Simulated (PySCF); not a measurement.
Bonds: Al1-C2, Al1-C6, Al1-N10, Al1-N16, N10-C11, N10-C14, C11-C12, C11-C13, C14-C15, C14-N16, N16-C17, C17-C18, C17-C19. C2 carries H3, H4, H5; C6 carries H7, H8, H9; C11 carries H20; C12 carries H21, H22, H23; C13 carries H24, H25, H26; C15 carries H27, H28, H29; C17 carries H30; C18 carries H31, H32, H33; C19 carries H34, H35, H36.

Geometry: PBE0-D3(BJ)/def2-SVP; GIAO shifts from PySCF, gas phase, non-relativistic, averaged over equivalent atoms.

At PBE0/pcSseg-1 (pcSseg-2 on Al) (362 basis functions):
| atoms | δ (ppm) |
| --- | --- |
| Al1 | 180.3 |
| C14 | 175.0 |
| C11/C17 | 46.9 |
| C12/C13/C18/C19 | 25.4 |
| C15 | 15.8 |
| C2/C6 | -12.1 |
| H20/H30 | 3.17 |
| H27/H28/H29 | 1.99 |
| H21/H22/H23/H24/H25/H26/H31/H32/H33/H34/H35/H36 | 1.14 |
| H3/H4/H5/H7/H8/H9 | -0.70 |
| N10/N16 | 185.6 |

Shifts are taken against calculated references (same method and geometry level): [Al(H2O)6]3+ for $^{27}$Al (576.18 ppm); $^{13}$C (184.41 ppm), $^{1}$H (31.27 ppm) vs TMS; $^{15}$N (265.67 ppm) against NH3.

Question: What do these become at B3LYP/pcSseg-1 (pcSseg-2 on Al)?

Answer: 
| atoms | δ at B3LYP/pcSseg-1 (pcSseg-2 on Al) | change |
| --- | --- | --- |
| Al1 | 183.1 | +2.8 |
| C14 | 176.0 | +1.0 |
| C11/C17 | 48.6 | +1.7 |
| C12/C13/C18/C19 | 26.0 | +0.6 |
| C15 | 15.7 | -0.1 |
| C2/C6 | -12.5 | -0.4 |
| H20/H30 | 3.16 | -0.01 |
| H27/H28/H29 | 2.00 | +0.01 |
| H21/H22/H23/H24/H25/H26/H31/H32/H33/H34/H35/H36 | 1.15 | +0.01 |
| H3/H4/H5/H7/H8/H9 | -0.72 | -0.02 |
| N10/N16 | 190.8 | +5.2 |

Shifts are taken against calculated references (same method and geometry level): $^{27}$Al (σref 571.15) vs [Al(H2O)6]3+; $^{13}$C (σref 179.24) and $^{1}$H (σref 31.38) against TMS; NH3 for $^{15}$N (σref 263.54).

The largest change is at N10/N16 (nitrogen bonded to 2 C, Al). Cost: 362 basis functions. The order of the carbon signals is the same at both levels.

Experimental scales use liquid or dissolved standards, which lie at an offset from isolated NH3 (liquid NH3: subtract about 20 ppm). Unscaled 15N shifts of sp2 nitrogen come out 20 to 40 ppm too high even then.

Wall time of the runs with 36 atoms in the input: B3LYP/pcSseg-1 Al:pcSseg-2 NMR shielding, 2.1 min; PBE0/pcSseg-1 Al:pcSseg-2 NMR shielding, 2.8 min. They ran on 2 threads of Intel Xeon Platinum 8259CL. Each time covers all that its run computed. The hosts were shared, so the times are rough.
